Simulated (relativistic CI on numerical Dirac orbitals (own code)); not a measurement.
# Cf LXXXII: q coefficients and field-shift factors

These numbers are calculated, not measured: Dirac-Coulomb-Breit CI, KLI orbitals optimised for each configuration, derivatives by finite differences, unscaled Slater integrals, QED left out (own radial code, finite nucleus).

Configuration list (outside the closed core [Ne]): 3s²3p⁵, 3s²3p⁴3d, 3s3p⁶, 3s3p⁵3d, 3s3p⁴3d², 3p⁶3d, 3p⁵3d², 3p⁴3d³. Double excitations out of closed p, d and f shells are left out; levels of such configurations are missing from the list, as are those of other unlisted configurations, and high levels can miss mixing partners.

With x = (α/α₀)² − 1 an excitation energy changes as ω = ω₀ + qx; K = 2q/ω₀ is the relative enhancement. Terms are leading LS components, so labels can repeat. The field-shift factor is F = δν/δ⟨r²⟩ for the transition from the lowest level.

Lowest level 3s²3p⁵ ²P°3/2.

```tsv
Level	ω₀ (cm⁻¹)	q (cm⁻¹)	K	F (GHz/fm²)
3s²3p⁴3d ²D3/2	2739896	310500	0.227	148
3s²3p⁴3d ⁴D5/2	2820795	310600	0.22	155
3s²3p⁴3d ⁴P1/2	2830909	319200	0.226	120
3s²3p⁴3d ²F7/2	2836383	283500	0.2	160
3s²3p⁴3d ²D3/2	3092551	322600	0.209	171
3s²3p⁴3d ²F7/2	5082138	2.726e+06	1.07	398
3s²3p⁴3d ⁴F9/2	5101141	2.713e+06	1.06	416
3s²3p⁴3d ²P1/2	5215382	2.765e+06	1.06	281
3s²3p⁴3d ²D5/2	5451594	2.755e+06	1.01	406
3s²3p⁴3d ²P3/2	5538761	2.766e+06	0.999	410
3s²3p⁴3d ²D5/2	5591350	2.768e+06	0.99	379
3s²3p⁵ ²P°1/2	11411512	1.696e+07	2.97	-12000
3s3p⁶ ²S1/2	13868499	1.76e+07	2.54	-50400
```

At this charge energies of transitions that change n are usually good to better than 1 %, and those within a shell (Δn = 0) to a few per cent.
